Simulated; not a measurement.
Values are calculated unless marked as measured or tabulated.
Ne II, configuration [He] 2s2 2p5. Level of theory: non-relativistic Kohn-Sham, PBEsol, spin-polarised, spherical densities, point nucleus; open shells are filled with parallel spins first (a radial shooting solver on a logarithmic mesh with Libxc functionals).

Local quantities along the radius. ELF = 1/(1 + alpha^2) is the electron localisation function; alpha = (tau - tau_W)/tau_unif compares the Pauli kinetic energy density with that of the uniform gas (summed over spins); r v_xc is r times the local exchange-correlation potential of spin up (hartree bohr); s = |grad rho|/(2 (3 pi^2)^(1/3) rho^(4/3)) is the reduced gradient; -r V(r) is the screened charge that the Kohn-Sham potential of spin up presents (atomic units).

r (bohr)	ELF	alpha	r v_xc	s	-r V(r)
0.005016	1.000	0.004986	-0.05809	0.3921	9.907
0.005566	1.000	0.005060	-0.06249	0.3935	9.894
0.006176	1.000	0.005143	-0.06734	0.3951	9.881
0.006853	1.000	0.005238	-0.07267	0.3968	9.866
0.007604	1.000	0.005345	-0.07853	0.3987	9.849
0.008437	1.000	0.005467	-0.08496	0.4009	9.831
0.009362	1.000	0.005605	-0.09201	0.4033	9.810
0.01039	1.000	0.005763	-0.09973	0.4060	9.787
0.01143	1.000	0.005928	-0.1075	0.4087	9.764
0.01269	1.000	0.006133	-0.1167	0.4121	9.735
0.01408	1.000	0.006369	-0.1266	0.4158	9.704
0.01562	1.000	0.006642	-0.1375	0.4199	9.669
0.01733	1.000	0.006959	-0.1492	0.4245	9.631
0.01923	1.000	0.007329	-0.1620	0.4298	9.588
0.02134	1.000	0.007764	-0.1757	0.4356	9.541
0.02368	1.000	0.008278	-0.1905	0.4421	9.488
0.02628	1.000	0.008889	-0.2063	0.4495	9.430
0.02916	1.000	0.009622	-0.2231	0.4578	9.366
0.03235	1.000	0.01051	-0.2410	0.4671	9.295
0.0359	1.000	0.01159	-0.2599	0.4777	9.217
0.03983	1.000	0.01293	-0.2797	0.4896	9.131
0.0442	1.000	0.01459	-0.3004	0.5031	9.037
0.04904	1.000	0.01670	-0.3217	0.5185	8.935
0.05441	1.000	0.01940	-0.3434	0.5361	8.823
0.0599	0.999	0.02262	-0.3638	0.5544	8.712
0.06646	0.999	0.02718	-0.3857	0.5771	8.582
0.07375	0.999	0.03334	-0.4073	0.6030	8.441
0.08183	0.998	0.04181	-0.4279	0.6328	8.290
0.0908	0.997	0.05374	-0.4473	0.6669	8.129
0.1007	0.995	0.07091	-0.4648	0.7060	7.957
0.1118	0.991	0.09625	-0.4798	0.7506	7.775
0.124	0.982	0.1346	-0.4919	0.8009	7.581
0.1376	0.964	0.1938	-0.5005	0.8565	7.377
0.1527	0.924	0.2871	-0.5053	0.9157	7.161
0.1695	0.841	0.4351	-0.5063	0.9743	6.933
0.188	0.692	0.6672	-0.5040	1.024	6.694
0.2086	0.493	1.014	-0.4990	1.048	6.443
0.2315	0.313	1.481	-0.4923	1.028	6.180
0.2569	0.203	1.984	-0.4852	0.9411	5.904
0.285	0.156	2.326	-0.4838	0.7889	5.621
0.3138	0.156	2.329	-0.4996	0.6193	5.364
0.3482	0.200	2.000	-0.5425	0.4558	5.099
0.3863	0.299	1.531	-0.5975	0.3513	4.833
0.4286	0.446	1.116	-0.6491	0.3107	4.553
0.4756	0.597	0.8216	-0.6972	0.3175	4.264
0.5278	0.713	0.6344	-0.7422	0.3530	3.972
0.5856	0.787	0.5208	-0.7819	0.4045	3.680
0.6498	0.829	0.4540	-0.8137	0.4658	3.394
0.721	0.851	0.4177	-0.8358	0.5351	3.120
0.8	0.860	0.4028	-0.8472	0.6131	2.862
0.8877	0.859	0.4055	-0.8469	0.7027	2.626
0.985	0.847	0.4249	-0.8345	0.8080	2.413
1.093	0.823	0.4630	-0.8096	0.9350	2.224
1.213	0.784	0.5247	-0.7720	1.092	2.057
1.346	0.723	0.6186	-0.7217	1.290	1.910
1.493	0.634	0.7592	-0.6591	1.544	1.778
1.644	0.525	0.9509	-0.5930	1.848	1.667
1.824	0.385	1.263	-0.5202	2.280	1.562
2.024	0.247	1.748	-0.4574	2.865	1.480
2.245	0.136	2.524	-0.4122	3.677	1.423
2.491	0.064	3.810	-0.3792	4.837	1.385
2.765	0.027	6.033	-0.3439	6.548	1.346
3.068	0.010	10.07	-0.2964	9.152	1.297
3.404	0.003	17.86	-0.2387	13.25	1.239

On this mesh the ELF has minima near r = 0.31 bohr, which separate the shells, and maxima near 0.80 (0.86).

Time and hardware: the calculation behind this took 0.11 s of wall time on one thread of Arm Neoverse N1. The host was shared with other jobs, which can slow a run.
